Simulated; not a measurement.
Species: At III. Configuration: [Xe] 4f12 5d10 6s2 6p5 (not the ground configuration).

Calculated with a radial shooting solver on a logarithmic mesh with Libxc functionals: scalar-relativistic Kohn-Sham, SCAN, spin-unpolarised, spherical densities, finite nucleus; meta-GGA in the generalised Kohn-Sham scheme; Fermi nuclear charge, rms radius 5.5391 fm.

Energy parts (hartree):
part                       energy
total                 -22846.7133
kinetic                26089.0373
electron-nucleus      -57065.3907
Hartree                 8538.7656
exchange-correlation    -409.1255

Orbitals (lengths in bohr, moments of r in powers of bohr):
orbital  occ.  eigenvalue (hartree)       <r^4>
1s          2             -3529.240   2.957e-07
2s          2             -643.1752  0.00004197
2p          6             -547.4126  0.00003574
3s          2             -159.6028    0.001491
3p          6             -132.2947    0.001696
3d         10             -105.6087    0.001307
4s          2             -39.67104     0.03099
4p          6             -30.62234     0.04152
4d         10             -20.52555     0.05349
4f         12              -9.58313     0.06955
5s          2              -8.54267      0.6226
5p          6              -5.82889       1.019
5d         10              -2.73746       2.435
6s          2              -1.59448       18.36
6p          5              -0.98974       40.95

The highest occupied level is 6p at -26.932 eV. The density falls to 0.001 e/bohr^3 at r = 3.99 bohr.

Time and hardware: the calculation behind this took 0.15 s on one thread (processor not recorded).
